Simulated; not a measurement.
Values are calculated unless marked as measured or tabulated.
Species: the uranium ion U2+. Configuration: [Rn] 5f4. Code: a radial shooting solver on a logarithmic mesh with Libxc functionals. Model: scalar-relativistic Kohn-Sham, PBE, spin-polarised, spherical densities, finite nucleus; open shells are filled with parallel spins first (spin-orbit coupling, left out, can overturn this in heavy ions); Fermi nuclear charge, rms radius 5.8571 fm. Some entries of the table are withheld. Estimate them.

| orbital | occ. | eigenvalue (eV) | <r> (bohr) | <r^2> (bohr^2) |
|---|---|---|---|---|
| 1s down | 1 | -115928.5 | 0.01366 | 0.0002620 |
| 1s up | 1 | -115928.5 | 0.01366 | 0.0002620 |
| 2s up | 1 | -21685.70 | 0.05733 | 0.003913 |
| 2s down | 1 | -21685.70 | 0.05733 | 0.003913 |
| 2p up | 3 | -18032.17 | 0.05340 | 0.003496 |
| 2p down | 3 | -18032.17 | 0.05340 | 0.003496 |
| 3s up | 1 | -5481.988 | 0.1479 | 0.02506 |
| 3s down | 1 | -5481.675 | 0.1479 | 0.02505 |
| 3p up | 3 | -4467.038 | 0.1521 | 0.02685 |
| 3p down | 3 | -4466.713 | 0.1521 | 0.02685 |
| 3d up | 5 | -3582.947 | 0.1383 | 0.02236 |
| 3d down | 5 | -3582.697 | 0.1383 | 0.02236 |
| 4s up | 1 | -1403.169 | 0.3203 | 0.1157 |
| 4s down | 1 | -1402.964 | 0.3203 | 0.1157 |
| 4p up | 3 | -1071.381 | 0.3449 | 0.1350 |
| 4p down | 3 | -1071.212 | 0.3449 | 0.1350 |
| 4d up | 5 | -736.3334 | 0.3580 | 0.1474 |
| 4d down | 5 | -736.1504 | 0.3580 | 0.1474 |
| 4f up | 7 | -381.2211 | 0.3546 | 0.1473 |
| 4f down | 7 | -380.9236 | 0.3546 | 0.1472 |
| 5s up | 1 | -318.5905 | 0.6682 | 0.4989 |
| 5s down | 1 | -317.5434 | 0.6671 | 0.4972 |
| 5p up | 3 | -216.3466 | 0.7528 | 0.6359 |
| 5p down | 3 | -214.9120 | 0.7511 | 0.6330 |
| 5d up | 5 | (1) | 0.8873 | 0.8944 |
| 5d down | 5 | (2) | 0.8845 | 0.8893 |
| 6s up | 1 | -58.8363 | 1.483 | 2.457 |
| 6s down | 1 | -56.6479 | 1.491 | 2.484 |
| 6p up | 3 | -34.7491 | 1.830 | 3.760 |
| 6p down | 3 | -32.9639 | 1.851 | 3.852 |
| 5f up | 4 | -14.1262 | 1.523 | 2.900 |
| 5f down | 0 | -12.1058 | 1.578 | 3.164 |

Answer. 
(1) 5d up eigenvalue (eV): -108.5417
(2) 5d down eigenvalue (eV): -106.6623

The calculation behind this took 0.43 s (wall time) on one thread (processor not recorded).
